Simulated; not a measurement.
Species: Th56+. Configuration: [Ar] 3d10 4s2 4p4 (the NIST ground configuration).

All-electron calculation, scalar-relativistic Kohn-Sham, PBE, spin-polarised, spherical densities, finite nucleus; open shells are filled with parallel spins first (spin-orbit coupling, left out, can overturn this in heavy ions); Fermi nuclear charge, rms radius 5.7848 fm. Program: a radial shooting solver on a logarithmic mesh with Libxc functionals.

Energy parts (eV):
total: -651734.12
kinetic: 769263.83
electron-nucleus: -1526501.37
Hartree: 114393.70
exchange-correlation: -8890.28

Orbitals (lengths in bohr, moments of r in powers of bohr):
orbital,occ.,eigenvalue (eV),<1/r>
1s up,1,-113097.9,117.9
1s down,1,-113095.0,117.9
2s up,1,-23542.56,27.82
2s down,1,-23541.01,27.82
2p up,3,-20233.91,23.52
2p down,3,-20231.56,23.52
3s up,1,-8126.716,10.44
3s down,1,-8124.359,10.44
3p up,3,-7193.427,9.234
3p down,3,-7190.753,9.235
3d up,5,-6386.917,8.588
3d down,5,-6384.414,8.589
4s up,1,-3920.703,5.089
4s down,1,-3908.912,5.093
4p up,3,-3571.665,4.629
4p down,1,-3559.860,4.629
4d up,0,-3250.671,4.329
4d down,0,-3239.577,4.331
5s up,0,-2300.376,2.996
5s down,0,-2295.405,2.993

The highest occupied level is 4p down at -3559.9 eV. The density falls to 0.001 e/bohr^3 at r = 0.80 bohr.

Timing: the calculation behind this needed 0.19 s of wall time on one thread (processor not recorded).
